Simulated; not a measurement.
The gradient vanishes at this geometry of Au2H2 (point group D2h).

```xyz
4

Au     0.0002     0.0003    -1.5330
Au     0.0002     0.0003     1.5330
H      0.6411    -0.4934     0.0000
H     -0.6416     0.4928     0.0000
```
Charge 0, spin multiplicity 1.

Question: Minimum or saddle, according to PBE/def2-TZVP with def2 ECPs, restricted?

Answer: First-order saddle, 499i cm⁻¹. Modes (cm⁻¹): 499i, 102, 517, 1082, 1340, 1360. The lowest imaginary mode moves mainly H4, H3. Stepping along it and relaxing lowers the energy by 27.64 kJ/mol: it ends as a complex of AuH + AuH (closest contact H3···H4 1.3 Å), and the point group is then D∞h (minimum of the loosely bound pieces). Another start of this set ends 97.5 kJ/mol lower than the final point (planar, 4 bonds (1 Au with 1 neighbour, 1 Au with 3 neighbours, 2 H with 2 neighbours); C2v). Spin–orbit coupling is left out, which matters for heavy atoms. At the end point: Distances between the pieces and their soft modes are only loosely converged.
